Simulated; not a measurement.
All-electron atom: Ca VI in [Ne] 3s2 3p2 4f1 (not the ground configuration).

All-electron calculation, Dirac Kohn-Sham, PBE, spin-unpolarised, spherical densities, finite nucleus; open shells fill j = l - 1/2 first; Fermi nuclear charge, rms radius 3.4776 fm. Program: a radial shooting solver on a logarithmic mesh with Libxc functionals.

Energy parts (eV):
part                      energy
total                 -18215.062
kinetic                18365.746
electron-nucleus      -41958.354
Hartree                 6279.611
exchange-correlation    -902.065

Orbitals (lengths in bohr, moments of r in powers of bohr):
\begin{tabular}{lrrr}
orbital & occ. & eigenvalue (eV) & <1/r> \\ \hline
1s1/2 & 2 & -4050.582 & 19.74 \\
2s1/2 & 2 & -510.1072 & 4.074 \\
2p1/2 & 2 & -433.7030 & 4.001 \\
2p3/2 & 4 & -429.9671 & 3.959 \\
3s1/2 & 2 & -125.8503 & 1.344 \\
3p1/2 & 2 & -105.4005 & 1.260 \\
3p3/2 & 0 & -104.8620 & 1.252 \\
4f5/2 & 1 & -28.2753 & 0.4162 \\
4f7/2 & 0 & -28.2729 & 0.4161 \\
\end{tabular}

The highest occupied level is 4f5/2 at -28.275 eV. The configuration is held as typed, so some empty levels lie below it. The density falls to 0.001 e/bohr^3 at r = 3.82 bohr. The electron density at the nucleus is 6182 e/bohr^3.

Timing: the run behind this needed 0.07 s of wall time on one thread (processor not recorded).
